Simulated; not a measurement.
Reaction (substitution at a C–C bond): `CCCCCCC` + `[NH2][GeH3]` → `CC[NH][GeH3]` + `CCCCC`

Calculated with an electronic-structure code (gas phase, PBE0-D4/def2-TZVP geometries, no zero-point term in ΔE). CCSD(T)/CBS adds triple-zeta CCSD(T) − MP2 to the extrapolated MP2 energy (def2 sets, frozen cores). DFT in def2-TZVPP. For Ge outer-core shells are correlated without core-valence functions, which leaves a few kJ/mol of doubt a bond. Scalar relativity is left out up to krypton. Each species was taken in one conformer, which may not be the lowest.

`CCCCCCC`:

Z-matrix (Å, degrees):
```
C
C 1 1.520
H 1 1.093 2 111.2
H 1 1.092 2 111.9 3 120.1
H 1 1.094 2 111.0 3 -119.8
C 2 1.523 1 114.1 3 176.7
H 2 1.095 1 109.0 3 54.8
H 2 1.097 1 109.5 3 -60.7
C 6 1.520 2 114.5 1 64.8
H 6 1.098 2 109.2 1 -57.9
H 6 1.096 2 109.0 1 -173.3
C 9 1.519 6 113.1 2 177.1
H 9 1.096 6 110.0 2 -60.8
H 9 1.098 6 109.2 2 55.1
C 12 1.520 9 113.5 6 -179.9
H 12 1.098 9 109.3 6 57.9
H 12 1.098 9 109.4 6 -57.6
C 15 1.519 12 113.1 9 180.0
H 15 1.096 12 109.2 9 -57.7
H 15 1.096 12 109.1 9 57.7
H 18 1.094 15 111.1 12 -59.7
H 18 1.094 15 111.1 12 59.8
H 18 1.092 15 111.7 12 -179.9
```

`[NH2][GeH3]`:

Cartesian coordinates in Å:
```
N -0.343 -1.079 0.259
Ge 0.038 0.660 -0.217
H 0.228 -1.765 -0.216
H -0.275 -1.251 1.253
H -0.944 1.557 0.551
H 1.483 1.112 0.104
H -0.187 0.767 -1.733
```

`CC[NH][GeH3]`:

Cartesian coordinates in Å:
```
C -0.823 0.365 -1.803
C 0.052 -0.252 -0.730
N -0.265 0.287 0.582
Ge 0.855 -0.115 1.984
H -1.878 0.136 -1.624
H -0.563 -0.022 -2.791
H -0.711 1.451 -1.810
H 1.102 -0.022 -0.943
H -0.036 -1.350 -0.777
H -1.242 0.149 0.808
H 0.244 0.511 3.246
H 2.224 0.503 1.658
H 1.043 -1.638 2.201
```

`CCCCC`:

Z-matrix (Å, degrees):
```
C
C 1 1.519
H 1 1.094 2 111.1
H 1 1.092 2 111.7 3 -120.2
H 1 1.094 2 111.1 3 119.5
C 2 1.521 1 112.7 3 -60.0
H 2 1.095 1 109.3 3 62.5
H 2 1.097 1 109.6 3 178.4
C 6 1.523 2 114.5 1 -177.1
H 6 1.098 2 109.2 1 60.1
H 6 1.096 2 108.6 1 -55.0
C 9 1.521 6 114.1 2 -65.1
H 9 1.095 6 108.8 2 172.9
H 9 1.097 6 109.1 2 57.7
H 12 1.092 9 111.9 6 63.4
H 12 1.094 9 110.9 6 -56.8
H 12 1.092 9 111.2 6 -176.6
```

```json
{"level": "ωB97M-V", "ΔE (eV)": "0.33"}
{"level": "MP2/def2-QZVPP", "ΔE (eV)": "0.35"}
```

Problem. What does CCSD(T)/CBS give? (Best estimate.)

Solution. Computed: +0.33 eV. The listed levels differ from it by 0.00, 0.02 eV.

Largest T1 diagnostic among the species: 0.011.

At CCSD(T), def2-SVP lies −0.07 eV from the extrapolated value and def2-TZVPP −0.01 eV. From BLYP to BHLYP (50 % exact exchange), in def2-TZVPP and without D4, ΔE moves by +0.04 eV.

CCSD(T)/CBS has its own doubt, a few kJ/mol and more with outer-core shells, so smaller differences from it don't rank the levels.

Wall times of runs on species here (7 to 23 atoms): CCSD(T)/def2-SVP single point (4 runs), 1.4 to 6.5 s each on 2 to 3 threads, plus one NVIDIA H100 GPU for 3 of the runs; B97M-V/def2-TZVPP single point (4 runs), 3.6 to 13 s each on 2 to 3 threads, plus one NVIDIA H100 GPU for 2 of the runs; CCSD(T)/def2-TZVPP single point (4 runs), 6 s to 4.1 min each on 2 to 3 threads, plus one NVIDIA H100 GPU for 3 of the runs; PBE0-D4/def2-TZVP vibrational analysis (2 runs), 38 to 75 s each on 2 threads, plus one NVIDIA H100 GPU for one of the runs. The processor was AMD EPYC 7R13 (where recorded). Some hosts and some GPUs were shared with other jobs. The program was a development build.
